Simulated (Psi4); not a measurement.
allene (C₃H₄), singlet, geometry from GFN2-xTB.

The Psi4 input:
```
memory 2 GB

molecule mol {
0 1
  C    -0.000000   -0.000000    0.000000
  C    -0.024285   -0.007976    1.293233
  C     0.024285    0.007976   -1.293233
  H    -0.022800    0.905211    1.866297
  H    -0.047072   -0.928159    1.854534
  H     0.951478   -0.000770   -1.843280
  H    -0.881606    0.023718   -1.877551
}

set basis def2-svp
set reference rhf
set puream false

energy('mp2')
print_variables()
```

Q: What does this run give for the nuclear repulsion energy, total energy, MP2 correlation energy, number of basis functions?

A: 
| Item | Result |
|---|---|
| nuclear repulsion energy | 59.7032 Eh |
| total energy | -116.199379 Ha |
| MP2 correlation energy | -0.4130 Eh |
| number of basis functions | 65 |
